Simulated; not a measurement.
Reactions of `CC1=CC(C)=[O+][Al-]([CH3])([F])[O]1`.

Computed with an electronic-structure code on PBE0-D4/def2-TZVP structures; ΔE is electronic, products minus reactants. CCSD(T)/CBS adds triple-zeta CCSD(T) − MP2 to the extrapolated MP2 energy (def2 sets, frozen cores). This one scheme is used for every species, atoms too. For atomizations the MP2-based limit and the directly extrapolated one differ by several kJ/mol either way, and by 10 to 25 for some Ge, Se and Sn compounds, so smaller differences from it don't rank the levels. Functionals use def2-TZVPP. No spin–orbit coupling; open shells (•) take unrestricted orbitals. Spin–orbit coupling would lower the free atoms: a little for Al, C, F, O. For Ga, Ge, Ti outer-core shells are correlated without core-valence functions, so the limit isn't a true one: a few kJ/mol of doubt a bond, and 10 to 20 or more in all where bonds break to atoms. Scalar relativity is left out up to krypton. Each species was taken in one conformer, which may not be the lowest.

```json
{"reaction": "`CC1=CC(C)=[O+][Al-]([CH3])([F])[O]1` + `O[SiH](Cl)[GeH3]` → `CC1=CC(C)=[O+][Al-]([OH])([F])[O]1` + `C[SiH](Cl)[GeH3]`", "ωB97X-V (kcal/mol)": "-8.6", "MP2/CBS(def2) (kcal/mol)": "-9.8"}
{"reaction": "`CC1=CC(C)=[O+][Al-]([CH3])([F])[O]1` → Al• + 6 C• + F• + 10 H• + 2 O•", "ωB97X-V (kcal/mol)": "2089.6", "MP2/CBS(def2) (kcal/mol)": "2135.2"}
{"reaction": "`CC1=CC(C)=[O+][Al-]([CH3])([F])[O]1` + `[OH][Ti]([OH])([OH])[OH]` → `CC1=CC(C)=[O+][Ti-]([OH])([OH])([OH])[O]1` + `[CH3][Al]([OH])[F]`", "ωB97X-V (kcal/mol)": "23.3", "MP2/CBS(def2) (kcal/mol)": "20.3"}
{"reaction": "`CC1=CC(C)=[O+][Al-]([CH3])([F])[O]1` + H₂O → `CC1=CC(C)=[O+][Al-]([CH3])([OH])[O]1` + H–F", "ωB97X-V (kcal/mol)": "16.3", "MP2/CBS(def2) (kcal/mol)": "15.5"}
{"reaction": "`CC1=CC(C)=[O+][Al-]([CH3])([F])[O]1` + `CB(Cl)CF` → `[CH3][Al]([F])[CH2]F` + `CC1=CC(C)=[O+][B-](C)(Cl)O1`", "ωB97X-V (kcal/mol)": "31.4", "MP2/CBS(def2) (kcal/mol)": "30.4"}
{"reaction": "`CC1=CC(C)=[O+][Al-]([CH3])([F])[O]1` + H₂O → `CC1=CC(C)=[O+][Al-]([OH])([F])[O]1` + CH₄", "ωB97X-V (kcal/mol)": "-32.0", "MP2/CBS(def2) (kcal/mol)": "-32.3"}
{"reaction": "`CC1=CC(C)=[O+][Al-]([CH3])([F])[O]1` + `C[BH][Zn][OH]` → `C[BH][Al]([CH3])[F]` + `CC1=CC(C)=[O+][Zn-]([OH])[O]1`", "ωB97X-V (kcal/mol)": "42.7", "MP2/CBS(def2) (kcal/mol)": "43.7"}
{"reaction": "`CC1=CC(C)=[O+][Al-]([CH3])([F])[O]1` + `O=C=[N][Ga]([F])[F]` → `[CH3][Al]([F])[N]=C=O` + `CC1=CC(C)=[O+][Ga-]([F])([F])[O]1`", "ωB97X-V (kcal/mol)": "3.3", "MP2/CBS(def2) (kcal/mol)": "3.0"}
{"reaction": "`CC1=CC(C)=[O+][Al-]([CH3])([F])[O]1` + `[CH3][Al]([OH])[OH]` → `CC1=CC(C)=[O+][Al-]([CH3])([OH])[O]1` + `[CH3][Al]([OH])[F]`", "ωB97X-V (kcal/mol)": "3.1", "MP2/CBS(def2) (kcal/mol)": "2.9"}
```

Q: Give the CCSD(T)/CBS values in the same order. (Best estimate.)

A: the program gave: -9.5, 2085.7, 19.6, 16.0, 31.3, -31.9, 41.0, 2.7, 3.1 kcal/mol.

Largest T1 diagnostic: 0.024, for `[OH][Ti]([OH])([OH])[OH]`.

Wall times of runs on species here (2 to 21 atoms): PBE0-D4/def2-TZVPP single point (21 runs), 0.15 to 6.5 s each on 2 to 4 threads, plus one NVIDIA H100 GPU for 7 of the runs; wB97X-V/def2-TZVPP single point (21 runs), 0.4 to 9.5 s each on 2 to 4 threads, plus one NVIDIA H100 GPU for 7 of the runs; PBE0-D4/def2-TZVP relaxation (21 runs), 0.76 s to 2.2 min each on 2 to 4 threads, plus one NVIDIA H100 GPU for 7 of the runs; CCSD(T)/def2-TZVPP single point (19 runs), 0.25 s to 4.4 min each on 2 to 4 threads, plus one NVIDIA H100 GPU for 6 of the runs; PBE0-D4/def2-TZVP vibrational analysis (12 runs), 0.8 s to 2.5 min each on 2 to 4 threads. They ran on various AMD EPYC, Arm Neoverse and Intel Xeon processors (where recorded). Some hosts and some GPUs were shared, and the program was a development build.
